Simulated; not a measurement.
Bk4+, configuration [Xe] 4f14 5d10 5f7 6s1.75 6p6 6d0.25 (fractional occupations, a model configuration).

Method: scalar-relativistic Kohn-Sham, PBE, spin-polarised, spherical densities, point nucleus; open shells are filled with parallel spins first (spin-orbit coupling, left out, can overturn this in heavy ions); computed with a radial shooting solver on a logarithmic mesh with Libxc functionals.

Energy parts (eV):
part                       energy
total                  -872781.74
kinetic                1054290.49
electron-nucleus      -2230798.77
Hartree                 317845.18
exchange-correlation    -14118.64

Orbitals (lengths in bohr, moments of r in powers of bohr; <r^-3> diverges for s and p1/2):
orbital  occ.  eigenvalue (eV)      <r>  <r^-3>       <r^4>      <r^2>
1s up       1        -132419.4  0.01257       -   1.460e-07  0.0002237
1s down     1        -132419.4  0.01257       -   1.460e-07  0.0002237
2s up       1        -25310.95  0.05275       -  0.00001947   0.003321
2s down     1        -25310.90  0.05275       -  0.00001947   0.003321
2p up       3        -20586.51  0.05000   59770  0.00001887   0.003069
2p down     3        -20586.47  0.05000   59770  0.00001887   0.003069
3s up       1        -6533.423   0.1363       -   0.0006857    0.02130
3s down     1        -6532.457   0.1363       -   0.0006855    0.02130
3p up       3        -5239.719   0.1420   14810   0.0008571    0.02341
3p down     3        -5238.696   0.1419   14810   0.0008569    0.02340
3d up       5        -4215.991   0.1295    1561   0.0006668    0.01958
3d down     5        -4215.183   0.1295    1561   0.0006666    0.01958
4s up       1        -1750.377   0.2935       -     0.01348    0.09718
4s down     1        -1749.748   0.2935       -     0.01348    0.09720
4p up       3        -1329.127   0.3188    4006     0.01932     0.1153
4p down     3        -1328.604   0.3188    4004     0.01931     0.1153
4d up       5        -939.6048   0.3298   389.0     0.02390     0.1250
4d down     5        -939.0194   0.3298   388.9     0.02385     0.1250
4f up       7        -538.4283   0.3214   88.90     0.02529     0.1203
4f down     7        -537.4950   0.3213   88.89     0.02518     0.1202
5s up       1        -434.8584   0.6010       -      0.2272     0.4036
5s down     1        -431.8435   0.5993       -      0.2246     0.4013
5p up       3        -301.6769   0.6796    1003      0.3808     0.5179
5p down     3        -297.7765   0.6772    1014      0.3760     0.5145
5d up       5        -170.5651   0.7861   81.54      0.7330     0.7006
5d down     5        -165.9230   0.7835   82.62      0.7274     0.6966
5f up       7         -50.3523    1.099   10.25       3.761      1.432
5f down     0         -45.6267    1.121   10.08       4.297      1.503
6s up       1        -100.0908    1.287       -       4.795      1.844
6s down  0.75         -95.7195    1.300       -       5.037      1.885
6p up       3         -66.3505    1.561   181.0       10.66      2.721
6p down     3         -63.0909    1.589   170.1       11.53      2.823
6d up    0.25         -35.7107    2.139   9.744       39.79      5.152
6d down     0         -33.9272    2.200   8.786       44.47      5.447

The highest occupied level is 6d up at -35.711 eV. The configuration is held as typed, so some empty levels lie below it. Spin moment in Bohr magnetons: 7.5.

The calculation behind this took 0.5 s of wall time on one thread (processor not recorded).
